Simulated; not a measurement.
Correlation energies from several functionals, in hartree. Species: Rg [Rn] 5f14 6d10 7s1; Kr3+ [Ar] 3d10 4s2 4p3; Ho12+ [Kr] 4d10 4f7 5s2; Cd [Kr] 4d10 5s2; Cd2+ [Kr] 4d10. All-electron calculation, non-relativistic Kohn-Sham, exchange-only PBE, spin-polarised, spherical densities, point nucleus. Program: a radial shooting solver on a logarithmic mesh with Libxc functionals. Every spin shell is full or empty, so the densities are truly spherical. Functionals are evaluated on that one density, not self-consistently.

[
 {"functional": "PW92", "Rg": "-12.083", "Kr3+": "-3.0846", "Ho12+": "-5.9293", "Cd": "-4.5483", "Cd2+": "-4.4705"},
 {"functional": "VWN5", "Rg": "-12.129", "Kr3+": "-3.0994", "Ho12+": "-5.9543", "Cd": "-4.5681", "Cd2+": "-4.4903"},
 {"functional": "PZ", "Rg": "-12.100", "Kr3+": "-3.0787", "Ho12+": "-5.9236", "Cd": "-4.5465", "Cd2+": "-4.4683"},
 {"functional": "Wigner", "Rg": "-6.0190", "Kr3+": "-1.6967", "Ho12+": "-2.9301", "Cd": "-2.5589", "Cd2+": "-2.4773"},
 {"functional": "Chachiyo", "Rg": "-11.964", "Kr3+": "-3.0391", "Ho12+": "-5.8574", "Cd": "-4.4872", "Cd2+": "-4.4116"},
 {"functional": "PBE", "Rg": "-7.3451", "Kr3+": "-1.6276", "Ho12+": "-3.2971", "Cd": "-2.5314", "Cd2+": "-2.4889"},
 {"functional": "PBEsol", "Rg": "-8.1586", "Kr3+": "-1.8643", "Ho12+": "-3.7137", "Cd": "-2.8677", "Cd2+": "-2.8137"},
 {"functional": "LYP", "Rg": "-6.1957", "Kr3+": "-1.6220", "Ho12+": "-3.0143", "Cd": "-2.4232", "Cd2+": "-2.3664"},
 {"functional": "P86", "Rg": "-8.2077", "Kr3+": "-1.8540", "Ho12+": "-3.7426", "Cd": "-2.8724", "Cd2+": "-2.8131"},
 {"functional": "OP (B88)", "Rg": "-6.1151", "Kr3+": "-1.5611", "Ho12+": "-2.9511", "Cd": "-2.3482", "Cd2+": "-2.3080"},
 {"functional": "TPSS", "Rg": "-7.3385", "Kr3+": "-1.6310", "Ho12+": "-3.2993", "Cd": "-2.5342", "Cd2+": "-2.4907"},
 {"functional": "SCAN", "Rg": "-7.3986", "Kr3+": "-1.6328", "Ho12+": "-3.3108", "Cd": "-2.5376", "Cd2+": "-2.4740"},
 {"functional": "r2SCAN", "Rg": "-7.3972", "Kr3+": "-1.6463", "Ho12+": "-3.3211", "Cd": "-2.5530", "Cd2+": "-2.4872"},
 {"functional": "B95", "Rg": "-9.1850", "Kr3+": "-1.9786", "Ho12+": "-4.1888", "Cd": "-3.0749", "Cd2+": "-3.0305"},
 {"functional": "Tao-Mo", "Rg": "-7.2171", "Kr3+": "-1.5567", "Ho12+": "-3.2145", "Cd": "-2.4444", "Cd2+": "-2.4038"}
]

Timing: 5 timed runs behind this needed 0.19 to 0.4 s of wall time each (median 0.24 s), on one thread (processor not recorded).
